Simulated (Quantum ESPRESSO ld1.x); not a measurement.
Species: Th IV. Configuration: [Xe] 4f14 5d10 5f1 6p6 7s2 (not the ground configuration).

Calculated with ld1.x of Quantum ESPRESSO 7.5: Dirac Kohn-Sham, relativistic LDA (MacDonald-Vosko exchange, VWN5 correlation), spin-unpolarised, spherical densities, point nucleus; open shells fill j = l - 1/2 first.

Energy parts (eV):
| part | energy |
|---|---|
| total | -719904 |
| kinetic | 869094 |
| electron-nucleus | -1845699 |
| Hartree | 267091 |
| exchange-correlation | -10390 |

Orbitals (lengths in bohr, moments of r in powers of bohr; r(90%) holds 90 % of the orbital's charge):
| orbital | occ. | eigenvalue (eV) | r(90%) | <r^4> | <r> | <r^2> |
|---|---|---|---|---|---|---|
| 1s1/2 | 2 | -108997.916 | 0.0262 | 2.236e-07 | 0.01416 | 0.0002807 |
| 2s1/2 | 2 | -20234.542 | 0.0927 | 0.00003067 | 0.05869 | 0.004150 |
| 2p1/2 | 2 | -19503.365 | 0.0805 | 0.00001767 | 0.04768 | 0.002875 |
| 2p3/2 | 4 | -16121.237 | 0.0936 | 0.00003206 | 0.05759 | 0.004041 |
| 3s1/2 | 2 | -5096.535 | 0.225 | 0.001091 | 0.1526 | 0.02681 |
| 3p1/2 | 2 | -4764.270 | 0.217 | 0.0009289 | 0.1435 | 0.02414 |
| 3p3/2 | 4 | -3988.565 | 0.242 | 0.001435 | 0.1614 | 0.03028 |
| 3d3/2 | 4 | -3458.750 | 0.217 | 0.0009115 | 0.1393 | 0.02275 |
| 3d5/2 | 6 | -3298.606 | 0.223 | 0.001034 | 0.1446 | 0.02440 |
| 4s1/2 | 2 | -1303.215 | 0.477 | 0.02245 | 0.3326 | 0.1250 |
| 4p1/2 | 2 | -1154.476 | 0.481 | 0.02299 | 0.3313 | 0.1251 |
| 4p3/2 | 4 | -954.145 | 0.531 | 0.03433 | 0.3673 | 0.1533 |
| 4d3/2 | 4 | -715.782 | 0.541 | 0.03649 | 0.3649 | 0.1535 |
| 4d5/2 | 6 | -678.522 | 0.557 | 0.04085 | 0.3758 | 0.1626 |
| 4f5/2 | 6 | -364.279 | 0.572 | 0.04567 | 0.3677 | 0.1589 |
| 4f7/2 | 8 | -354.735 | 0.580 | 0.04828 | 0.3732 | 0.1635 |
| 5s1/2 | 2 | -310.680 | 0.988 | 0.4201 | 0.6991 | 0.5466 |
| 5p1/2 | 2 | -253.865 | 1.04 | 0.5119 | 0.7296 | 0.5980 |
| 5p3/2 | 4 | -207.568 | 1.15 | 0.7714 | 0.8087 | 0.7340 |
| 5d3/2 | 4 | -124.414 | 1.33 | 1.348 | 0.9123 | 0.9449 |
| 5d5/2 | 6 | -117.553 | 1.37 | 1.521 | 0.9403 | 1.004 |
| 5f5/2 | 1 | -32.805 | 2.22 | 10.40 | 1.417 | 2.381 |
| 5f7/2 | 0 | -32.038 | 2.26 | 11.17 | 1.442 | 2.466 |
| 6s1/2 | 0 | -74.236 | 2.13 | 9.051 | 1.510 | 2.537 |
| 6p1/2 | 2 | -57.172 | 2.37 | 13.67 | 1.663 | 3.090 |
| 6p3/2 | 4 | -48.469 | 2.63 | 20.86 | 1.850 | 3.821 |
| 6d3/2 | 0 | -27.421 | 3.48 | 62.65 | 2.404 | 6.501 |
| 6d5/2 | 0 | -26.479 | 3.58 | 70.00 | 2.474 | 6.881 |
| 7s1/2 | 2 | -24.723 | 4.46 | 174.4 | 3.193 | 11.28 |

The highest occupied level is 7s1/2 at -24.723 eV. The configuration is held as typed, so some empty levels lie below it. Summed over all electrons, <r^2> = 66.90 bohr^2, which gives a Langevin (diamagnetic) susceptibility term of -53 x 10^-6 cm^3/mol. The density falls to 0.001 e/bohr^3 at r = 4.59 bohr.

Time and hardware: the calculation behind this took 0.86 s of wall time on one thread (processor not recorded).
